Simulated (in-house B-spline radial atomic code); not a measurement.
**RPA and G0W0 on BHandHLYP: At⁻**

Configuration [Xe] 4f14 5d10 6s2 6p6, mean-field start BHandHLYP. Computed with a B-spline radial code for spherical atoms: all electrons, scalar-relativistic (spin-free one-electron X2C), finite nucleus, each spin shell either full or empty, empty states to l = 9 with an (l + 1/2)⁻⁴ tail; G0W0 by contour deformation at full frequency.

The anion's configuration is assumed.

Without the two-electron picture change, the correlation of inner shells comes somewhat too large for so heavy an element.

Spin-orbit coupling, left out, splits p levels strongly here.

Command:
```bash
python run_gw.py task.json out
```
Settings (radii: box in bohr, nucleus in fm):
```
Z                        85
electrons                86
configuration            [Xe] 4f14 5d10 6s2 6p6
hamiltonian              x2c
method                   bhandhlyp
lmax                     9
rms_radius               5.53912
spin_polarised           False
box_radius               60
intervals                73
```

Run time, properties included: 12 s on 1 thread of Arm Neoverse N1, with other jobs on the host.

Energies (hartree):

```tsv
term	value
mean-field total	-22873.65547
Hartree-Fock functional on these orbitals	-22867.46613
direct second order	-8.3306
second-order exchange	2.0594
SOSEX correction	1.949
```

Q: What is the RPA correlation energy, and what remains with SOSEX?

A: RPA gives -7.3807 hartree (-2.34 eV per electron); RPA + SOSEX gives -5.4317, and the second-order doubles -6.2712 hartree (no singles). RPA lacks exchange-type terms and so overcorrelates at short range.

Quasi-particle levels (eV):

| level | occupied | mean field | Σx - vxc | Σc | QP weight | G0W0 |
| --- | --- | --- | --- | --- | --- | --- |
| 6p | yes | -1.805 | -1.27 | ? | ? | ? |

G0W0 = mean field + (Σx - vxc) + Σc, with Σc (partial-wave tail included) taken at the quasi-particle energy. Only the outer levels were computed. Levels of low weight are left out.

Q: Where does G0W0 put 6p?

A: At -3.323 eV, with Σc = -0.25 eV and a quasi-particle weight of 0.857.
